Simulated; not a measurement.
Results of a calculation; reference values are marked as such.
Md57+, 44 electrons, occupied as [Kr] 4d8.

Level of theory: scalar-relativistic Kohn-Sham, BLYP, spin-unpolarised, spherical densities, finite nucleus; Fermi nuclear charge, rms radius 5.89 fm (estimated from 0.836 A^(1/3) + 0.57 fm) (a radial shooting solver on a logarithmic mesh with Libxc functionals).

Energy parts (eV):
total: -902124.98
kinetic: 1123033.42
electron-nucleus: -2188459.26
Hartree: 175078.26
exchange-correlation: -11777.40

Orbitals (lengths in bohr, moments of r in powers of bohr; <r^-3> diverges for s and p1/2):
orbital  occ.  eigenvalue (eV)      <r>      <r^2>  <r^-3>       <r^4>
1s          2        -149305.5  0.01181  0.0001987       -   1.170e-07
2s          2        -31453.52  0.04949   0.002929       -  0.00001522
2p          6        -25781.17  0.04749   0.002772   71500  0.00001543
3s          2        -10387.83   0.1271    0.01852       -   0.0005159
3p          6        -8834.162   0.1331    0.02054   18430   0.0006545
3d         10        -7701.002   0.1214    0.01714    1862   0.0005021
4s          2        -4686.361   0.2582    0.07509       -    0.007868
4p          6        -4130.377   0.2755    0.08603    6140     0.01044
4d          8        -3682.370   0.2751    0.08661   612.6     0.01095

The highest occupied level is 4d at -3682.4 eV. The density falls to 0.001 e/bohr^3 at r = 0.79 bohr.

Run time: the run behind this took 0.09 s on one thread (processor not recorded).
